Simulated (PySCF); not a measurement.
Species: C6H6FO (charge +1).
Atom-mapped SMILES: `[CH2:1]=[CH:2][c:3]1[c:4]([F:5])[c+:6]1[O:7][CH3:8]`

Geometry (GFN2-xTB, Å), atoms numbered from 1 in this order:
```xyz
14
C6H6FO angstrom
C      3.166   -0.278   -0.160
C      1.950   -0.771   -0.437
C      0.771   -0.098   -0.054
C      0.122    0.958    0.550
F      0.179    2.074    1.189
C     -0.655   -0.042   -0.025
O     -1.750   -0.574   -0.329
C     -3.001    0.047    0.020
H      3.302    0.653    0.368
H      4.058   -0.804   -0.459
H      1.820   -1.705   -0.967
H     -3.503    0.324   -0.908
H     -2.862    0.923    0.653
H     -3.597   -0.707    0.535
```

NICS = −σ at a ghost point: NICS(0) at the centroid of the ring atoms, NICS(1) 1 Å to either side along the normal of their mean plane, zz for the tensor component along that normal. Level: GIAO PBE0/pcSseg-1 (PySCF, non-relativistic, gas phase) on the GFN2-xTB geometry, one conformer.

Ring bond lengths (Å), with Mayer bond orders in brackets: C3–C4 1.379 (1.20), C4–C6 1.391 (1.28), C6–C3 1.428 (1.00).

Task: What do the NICS probes read (ppm)?

Result: 
| ring | type | NICS(0) | NICS(1), two faces | NICS(1)zz, two faces | rms pucker (Å) | centre to ring atoms, mean (Å) |
| --- | --- | --- | --- | --- | --- | --- |
| C3–C4–C6 | 3-membered carbocycle; bonds drawn aromatic by RDKit's count | -30.6 | -9.3 / -9.3 | -11.9 / -11.8 | 0.00 | 0.81 |

Task: What do they say, and how far can they be read as aromaticity?

Result: 
- C3–C4–C6: mean NICS(1)zz -11.9 ppm, shielded. NICS(0) lies 21 ppm below the mean NICS(1).

Task: What does the geometric index give? Use HOMA with the parameters of Krygowski (1993).

Result: 
- C3–C4–C6: HOMA 0.86 = 1 − EN − GEO, with mean bond length 1.399 Å, EN = α(Ropt − mean)² = 0.033 and GEO = α × variance = 0.111.

Task: What is the mean of the two in-plane components of NICS at the second NICS(1) probe listed for ring C3–C4–C6, 1 Å off the ring?

Result: The isotropic value is a third of the trace: (3 × -9.3 − (-11.8))/2 = -8.1 ppm.

Task: Give the inner angles of the rings and the Hirshfeld charges of the ring atoms.

Result: 
- C3–C4–C6: C3 59.4° (+0.092 e), C4 62.1° (+0.172 e), C6 58.6° (+0.178 e); sum 180.0° against 180° for a flat convex ring.

The PBE0/pcSseg-1 NMR shielding run behind this (14 atoms in its input) needed 17 s on one thread of AMD EPYC 7B13, with a peak memory of 0.74 GiB. The machine was shared with other jobs, which can slow a run.
